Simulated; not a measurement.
Someone proposes this structure and relaxes it. WF6 (intended: bonds 6 F–W), all coordinates scaled by 0.88.

```xyz
7

W      0.0000     0.0000     0.0000
F      0.9748    -0.4052    -1.2249
F     -0.9748     0.4052     1.2249
F     -1.0234     0.6920    -1.0433
F     -0.7857    -1.4041    -0.1607
F      0.7857     1.4041     0.1607
F      1.0234    -0.6920     1.0433
```
Charge 0, spin multiplicity 3.

Level of theory: PBE0/def2-TZVP with def2 ECPs, unrestricted.

After 7 energy evaluations the energy has fallen by 1270.7 kJ/mol and the intended bonds are there. The end point (D4h): saddle of order 3, 339i, 338i, 50i cm⁻¹. The lowest imaginary mode moves mainly F6, F5, F4 and F7, and to a lesser extent F2 and F3.
Followed downhill from there, the structure relaxes by a further 60.3 kJ/mol and now the bonds are those of the previous point (now against before: F–W 1.83/1.85/2.05 against 1.83/1.93 Å; sorted bond angles differing by up to 32°, perhaps another electronic state). The end point (C2v): not proven a minimum (small imaginary modes left: 38i cm⁻¹).

Final geometry:
```xyz
7

W     -0.0368    -0.0145    -0.0245
F      1.2282    -0.4006    -1.2823
F     -0.9565     0.5076     1.4631
F     -1.2381     0.7264    -1.2256
F     -0.9746    -1.5974    -0.2471
F      1.2806     1.4478     0.5401
F      1.4855    -0.3590     1.3009
```

At the end point <S²> = 2.01. Spin–orbit coupling is left out, which matters for heavy atoms. The multiplicity was held at 3 and other spin states were not computed. This triplet is an excited state: the ground state of WF6 (d⁰) is a closed-shell singlet and a regular octahedron, and the distortions found here belong to the triplet. Bonds are judged by distance (1.2 times the sum of covalent radii, 1.32 for bridging hydrogen, 1.5 where pieces are held stiffly; atoms across a flat four-ring of two O, N, S or halogen bridges, and doubly bridged s-block atoms, are not joined).
